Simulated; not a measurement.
The nobelium ion No30+, configuration [Xe] 4f14 5d4. Method: scalar-relativistic Kohn-Sham, exchange-only LDA, spin-polarised, spherical densities, point nucleus; open shells are filled with parallel spins first (spin-orbit coupling, left out, can overturn this in heavy ions); computed with a radial shooting solver on a logarithmic mesh with Libxc functionals.

Unscreened Slater integrals over Kohn-Sham orbitals (eV). They are taken over the spin-up orbitals.

\begin{tabular}{lr}
integral & value \\ \hline
F0(5d,5d) & 39.051 \\
F2(5d,5d) & 20.695 \\
F4(5d,5d) & 14.348 \\
F0(5d,5p) & 40.505 \\
F2(5d,5p) & 21.429 \\
G1(5d,5p) & 27.028 \\
G3(5d,5p) & 17.259 \\
F0(5d,5s) & 42.178 \\
G2(5d,5s) & 19.356 \\
F0(5d,4f) & 48.626 \\
F2(5d,4f) & 14.844 \\
F4(5d,4f) & 7.5611 \\
G1(5d,4f) & 4.2090 \\
G3(5d,4f) & 4.5684 \\
G5(5d,4f) & 3.8874 \\
F0(5p,5p) & 42.222 \\
F2(5p,5p) & 22.714 \\
F0(5p,5s) & 44.221 \\
G1(5p,5s) & 28.815 \\
F0(5p,4f) & 51.624 \\
F2(5p,4f) & 16.926 \\
G2(5p,4f) & 5.0236 \\
G4(5p,4f) & 4.7580 \\
F0(5s,5s) & 46.718 \\
F0(5s,4f) & 55.959 \\
G3(5s,4f) & 6.5192 \\
F0(4f,4f) & 85.284 \\
F2(4f,4f) & 44.726 \\
F4(4f,4f) & 29.067 \\
F6(4f,4f) & 21.227 \\
\end{tabular}

Derived for the open shells (J is the average intra-shell exchange parameter used in DFT+U). 5d: Racah B = F2/49 - 5 F4/441 = 0.2597 eV, C = 35 F4/441 = 1.139 eV, C/B = 4.39, F4/F2 = 0.693, J = (F2 + F4)/14 = 2.503 eV.

Run time: the calculation behind this needed 0.31 s on one thread (processor not recorded).
